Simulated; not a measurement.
System: radical cation of DCNQI (N,N'-dicyanoquinonediimine), a doublet, at its relaxed geometry.

Method: frozen-core CCSD(T)/def2-SVP // B3LYP-D3(BJ)/def2-SVP.

Input:
```yaml
crystal:
  periodic: [false, false, false]
  atoms:
    - { symbol: N, position_ang: [-4.703283, 0.087228, 0.21659] }
    - { symbol: C, position_ang: [-3.615068, 0.546641, 0.157783] }
    - { symbol: N, position_ang: [-2.475766, 1.158404, 0.089137] }
    - { symbol: C, position_ang: [-1.288487, 0.548363, 0.048558] }
    - { symbol: C, position_ang: [-0.135592, 1.417483, -0.026298] }
    - { symbol: C, position_ang: [1.122819, 0.885841, -0.073605] }
    - { symbol: C, position_ang: [1.288546, -0.548291, -0.047663] }
    - { symbol: N, position_ang: [2.475662, -1.15845, -0.091029] }
    - { symbol: C, position_ang: [3.615062, -0.546715, -0.158051] }
    - { symbol: N, position_ang: [4.703015, -0.087504, -0.223054] }
    - { symbol: C, position_ang: [0.135592, -1.417435, 0.026219] }
    - { symbol: C, position_ang: [-1.122841, -0.885787, 0.073136] }
    - { symbol: H, position_ang: [-0.313202, 2.494724, -0.041236] }
    - { symbol: H, position_ang: [2.006118, 1.526958, -0.127126] }
    - { symbol: H, position_ang: [0.313301, -2.494617, 0.044103] }
    - { symbol: H, position_ang: [-2.005876, -1.526742, 0.132536] }
basis:
  gaussian: { orbitals: def2-SVP }
correlation:
  method: ccsd_t
total_charge: 1
magnetization:
  spin_polarized: true
  initial_magnetization: 1
```

Output:

```
Functional definition: HF
1944 factors; integrals over basis functions are off by at most 1.6e-3 eV
mean field evaluation 1: about -14203.7914 eV, gradient 3.2e1 eV
mean field evaluation 2: about -14203.8080 eV, gradient 3.2e1 eV
mean field evaluation 4: about -14210.6632 eV, gradient 7.1e0 eV
mean field evaluation 8: about -14211.9094 eV, gradient 1.0e0 eV
mean field evaluation 16: about -14211.9850 eV, gradient 2.3e-4 eV
mean field evaluation 32: about -14209.9553 eV, gradient 1.0e0 eV
mean field evaluation 64: about -14210.0682 eV, gradient 2.5e-1 eV
mean field evaluation 96: about -14211.9850 eV, gradient 2.8e-3 eV
mean field evaluation 128: about -14211.9799 eV, gradient 2.3e-1 eV
mean field evaluation 160: about -14210.5532 eV, gradient 4.9e0 eV
mean field evaluation 192: about -14211.2731 eV, gradient 2.1e-4 eV
mean field evaluation 224: about -14211.2731 eV, gradient 3.0e-2 eV
mean field evaluation 256: about -14209.8439 eV, gradient 6.1e-1 eV
mean field evaluation 288: about -14209.0497 eV, gradient 2.5e-2 eV
mean field evaluation 320: about -14208.8101 eV, gradient 2.3e0 eV
mean field evaluation 352: about -14207.7504 eV, gradient 9.4e-2 eV
mean field evaluation 384: about -14207.7412 eV, gradient 3.4e-2 eV
mean field evaluation 416: about -14209.0448 eV, gradient 3.0e-2 eV
mean field evaluation 448: about -14209.8125 eV, gradient 1.1e-1 eV
mean field evaluation 480: about -14208.7490 eV, gradient 1.5e0 eV
mean field evaluation 512: about -14209.7990 eV, gradient 1.0e-1 eV
mean field -14211.98499504 eV, -522.2808153383 hartree, gradient 2.8e-6 eV, S^2 1.766418; 19 other end points of the search recorded, 0 dependent functions left out
determinant -14211.98499504 eV, -522.2808153383 hartree, with singles and doubles -14255.74305122 eV, -523.8888942425 hartree
determinant -14211.75421759 eV, -522.2723344233 hartree, with singles and doubles -14255.12985686 eV, -523.8663597654 hartree
determinant -14211.37377003 eV, -522.2583532335 hartree, with singles and doubles -14254.79641254 eV, -523.8541059130 hartree
determinant -14211.27310638 eV, -522.2546539126 hartree, with singles and doubles -14255.06914077 eV, -523.8641284904 hartree
determinant -14211.01313944 eV, -522.2451003038 hartree, with singles and doubles -14255.49745181 eV, -523.8798686307 hartree
determinant -14209.81305870 eV, -522.2009981499 hartree, with singles and doubles -14253.24555312 eV, -523.7971128802 hartree
determinant -14209.74120642 eV, -522.1983576274 hartree, with singles and doubles -14253.63864485 eV, -523.8115587348 hartree
determinant -14209.04990406 eV, -522.1729527342 hartree, with singles and doubles -14254.08000016 eV, -523.8277782433 hartree
determinant -14209.04478489 eV, -522.1727646082 hartree, with singles and doubles -14254.06298473 eV, -523.8271529380 hartree
determinant -14209.00699571 eV, -522.1713758816 hartree, with singles and doubles -14254.55011892 eV, -523.8450547892 hartree
determinant -14208.97334845 eV, -522.1701393675 hartree, with singles and doubles -14254.54087696 eV, -523.8447151533 hartree
determinant -14211.98499504 eV, -522.2808153383 hartree, with singles and doubles -14255.78248115 eV, -523.8903432660 hartree
determinant -14211.01313944 eV, -522.2451003038 hartree, with singles and doubles -14255.63534949 eV, -523.8849362772 hartree
12 core orbitals not correlated
reference -14211.98499504 eV, -522.2808153383 hartree; 28, 27 occupied and 148, 149 virtual orbitals, 1944 factors
second order -41.16223285 eV of doubles, -0.00000000 eV of singles
cycle   1  -43.79747520 eV  change    1.1e-5 eV  update   7.6e-6
perturbative correction -2.16054376 eV, -0.0793985187 hartree
Total energy: -14257.94301400 eV, -523.9697413836 hartree
```

The unrestricted Hartree–Fock reference is strongly spin-contaminated: its S² of 1.77 is far above that of a pure doublet. The perturbative triples are less reliable on such a reference, so the total energy should be used with caution.

Cost: about 2.5 core-hours (a rough figure).
